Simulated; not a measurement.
No20+, configuration [Hg] 5f2. Calculated with a radial shooting solver on a logarithmic mesh with Libxc functionals: Dirac Kohn-Sham, exchange-only PBE, spin-unpolarised, spherical densities, finite nucleus; open shells fill j = l - 1/2 first; Fermi nuclear charge, rms radius 5.9 fm (estimated from 0.836 A^(1/3) + 0.57 fm). Some entries of the table are withheld. Estimate them.

orbital,occ.,eigenvalue (eV),r(max) (bohr)
1s1/2,2,-149932.3,(1)
2s1/2,2,-29540.63,0.04114
2p1/2,2,-28654.32,(2)
2p3/2,4,-22168.75,(3)
3s1/2,2,-8035.442,0.1170
3p1/2,2,-7618.064,0.1074
3p3/2,4,-6083.394,0.1276
3d3/2,4,(4),0.09730
3d5/2,6,(5),0.1025
4s1/2,2,-2494.616,0.2589
4p1/2,2,-2298.255,0.2537
4p3/2,4,-1875.968,0.2916
4d3/2,4,-1566.824,(6)
4d5/2,6,-1492.556,(7)
4f5/2,6,-1086.238,0.2391
4f7/2,8,-1065.226,0.2434
5s1/2,2,-912.8096,0.5212
5p1/2,2,-829.0684,0.5295
5p3/2,4,-711.0795,0.6000
5d3/2,4,-585.2637,0.6252
5d5/2,6,-566.3045,0.6451
6s1/2,2,-437.6580,0.9840
5f5/2,2,-416.1095,0.6969
5f7/2,0,-411.7762,0.7064

Answer. 
(1) 1s1/2 r(max) (bohr): 0.006636
(2) 2p1/2 r(max) (bohr): 0.02831
(3) 2p3/2 r(max) (bohr): 0.03864
(4) 3d3/2 eigenvalue (eV): -5427.695
(5) 3d5/2 eigenvalue (eV): -5137.628
(6) 4d3/2 r(max) (bohr): 0.2779
(7) 4d5/2 r(max) (bohr): 0.2882

Run time: the calculation behind this took 0.18 s (wall time) on one thread (processor not recorded).
